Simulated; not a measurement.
Species: W II. Configuration: [Xe] 4f14 5d4 6s1. Method: scalar-relativistic Kohn-Sham, exchange-only PBE, spin-polarised, spherical densities, finite nucleus; open shells are filled with parallel spins first (spin-orbit coupling, left out, can overturn this in heavy ions); Fermi nuclear charge, rms radius 5.3658 fm; computed with a radial shooting solver on a logarithmic mesh with Libxc functionals.

Normalised radial functions P(r) = r R(r), r in bohr:

```
   r/bohr * 6s up, o 5d up, + 5d down (the largest magnitude, 0.759, reaches the edge; | marks zero, & curves that meet)
 0.001455                             &*
 0.001972                             &*
 0.002652                             & *
 0.003594                             & *
  0.00487                             & *
 0.006601                             & *
 0.008946                             & *
  0.01212                             & *
  0.01643                             &*
  0.02227                             *&
  0.02994                           * |&
  0.04058                          *  | &
  0.05499                          *  |   &
  0.07453                           * |     &
    0.101                             | *     &
   0.1369                             |    * &
   0.1855                             |  &*
   0.2514                        & *  |
    0.338                  &   *      |
   0.4581                  +o     *   |
   0.6209                            &|     *
   0.8415                             |           *&
     1.14                             |    *                  &
    1.546                    *        |                          &
    2.095       *                     |                      &
    2.839      *                      |               &
    3.817             *               |       &
    5.173                      *      |  &
    7.011                           * |&
    9.501                             &
```

6s up: eigenvalue -12.638 eV, 5 radial nodes at r = 0.0218, 0.0870, 0.225, 0.518, 1.28 bohr, <r> = 2.94 bohr, 90 % of the charge inside 4.28 bohr. 5d up: eigenvalue -12.059 eV, 2 radial nodes at r = 0.211, 0.633 bohr, <r> = 1.98 bohr, 90 % of the charge inside 3.12 bohr. 5d down (empty): eigenvalue -8.399 eV, 2 radial nodes at r = 0.211, 0.631 bohr, <r> = 1.98 bohr, 90 % of the charge inside 3.16 bohr.

The run behind this took 0.43 s of wall time on one thread (processor not recorded).
